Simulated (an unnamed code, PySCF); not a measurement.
Reaction 2 R1 + R2 + 2 R3 → 4 P1 + P2, each structure at its B3LYP-D3(BJ)/def2-TZVP stationary point, reached from a drawn start (curvature not checked).
R1, CH4 (SMILES C) (charge 0, multiplicity 1, Z-matrix in Å and degrees):
```
C
H 1 1.0893
H 1 1.0893 2 109.47
H 1 1.0893 2 109.47 3 -120.00
H 1 1.0893 2 109.47 3 120.00
```
P1: H2 (SMILES [H][H]), charge 0, multiplicity 1.
R2: H2O (SMILES O), charge 0, multiplicity 1.
R3, SiH4 (SMILES [SiH4]) (charge 0, multiplicity 1):
```tsv
atom	x (Å)	y (Å)	z (Å)
Si	0.0000	0.0000	0.0000
H	0.8547	0.8547	0.8547
H	-0.8547	-0.8547	0.8547
H	-0.8547	0.8547	-0.8547
H	0.8547	-0.8547	-0.8547
```
P2: C2H10OSi2 (SMILES C[SiH](C)O[SiH3]), charge 0, multiplicity 1.

P less R. No zero-point or thermal terms. One arrangement of each flexible species, with no search for the lowest.

Frozen-core correlation throughout. CBS(a, b) extrapolates the correlation energy as X⁻³ and adds the Hartree–Fock energy of set b.

Programs: unnamed code (Gaussian basis) for Hartree–Fock, density functionals and correlated methods; PySCF for the D3/D4 terms. All values are computed, each at the level named.

The comparison value is -26.53 kcal/mol (MP2/CBS(cc-pV(T+d)Z, cc-pV(Q+d)Z) + ΔCCSD(T)/cc-pV(T+d)Z). It is a level with limits of its own, not the exact answer.

Question: Order these levels by how close they come to the comparison value for the reaction energy, closest first: PBE-D3(BJ)/def2-TZVPP, r2SCAN-D3(BJ)/def2-TZVPP, r2SCAN/def2-TZVPP, revPBE-D4/def2-TZVPP, BLYP-D4/def2-TZVPP. Give each level's value less the comparison value.

Answer: r2SCAN/def2-TZVPP (-0.02 kcal/mol), BLYP-D4/def2-TZVPP (0.38 kcal/mol), revPBE-D4/def2-TZVPP (0.63 kcal/mol), r2SCAN-D3(BJ)/def2-TZVPP (-1.37 kcal/mol), PBE-D3(BJ)/def2-TZVPP (4.41 kcal/mol)

The unnamed code is a program for electronic structure.
